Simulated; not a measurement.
Problem. All-electron atom: the uranium ion U4+ in [Xe] 4f14 5d10 5f3 6s1 6p6 (not the ground configuration). Method: scalar-relativistic Kohn-Sham, BLYP, spin-polarised, spherical densities, point nucleus; open shells are filled with parallel spins first (spin-orbit coupling, left out, can overturn this in heavy ions); computed with a radial shooting solver on a logarithmic mesh with Libxc functionals. Some entries of the table are withheld. Estimate them.

orbital  occ.  eigenvalue (eV)  r(max) (bohr)
1s up       1        -116158.7       0.008111
1s down     1        -116158.6       0.008111
2s up       1        -21749.37        0.04826
2s down     1        -21749.32        0.04826
2p up       3        -18062.60        0.04127
2p down     3        -18062.55        0.04127
3s up       1        -5519.184         0.1366
3s down     1        -5518.853         0.1366
3p up       3        -4496.400         0.1395
3p down     3        -4496.056         0.1395
3d up       5        -3612.321         0.1140
3d down     5        -3612.046         0.1140
4s up       1        -1434.186         0.3042
4s down     1        -1433.923         0.3043
4p up       3        -1100.284         0.3254
4p down     3        -1100.046         0.3254
4d up       5        -765.3274         0.3285
4d down     5        -765.0675         0.3285
4f up       7        -410.2822         0.2854
4f down     7        -409.9167         0.2855
5s up       1        -348.0622         0.6328
5s down     1        -346.9420         0.6324
5p up       3        -245.0261         0.7038
5p down     3        -243.5447         0.7029
5d up       5              (1)         0.7970
5d down     5              (2)         0.7948
6s up       1         -84.8737          1.338
6s down     0         -82.3255          1.340
6p up       3         -58.7076          1.578
6p down     3         -56.6731          1.589
5f up       3         -40.1087            (3)
5f down     0         -37.7767            (4)

Solution. 
(1) 5d up eigenvalue (eV): -136.8814
(2) 5d down eigenvalue (eV): -134.9192
(3) 5f up r(max) (bohr): 1.049
(4) 5f down r(max) (bohr): 1.043

Time and hardware: the calculation behind this took 0.38 s on one thread (processor not recorded).
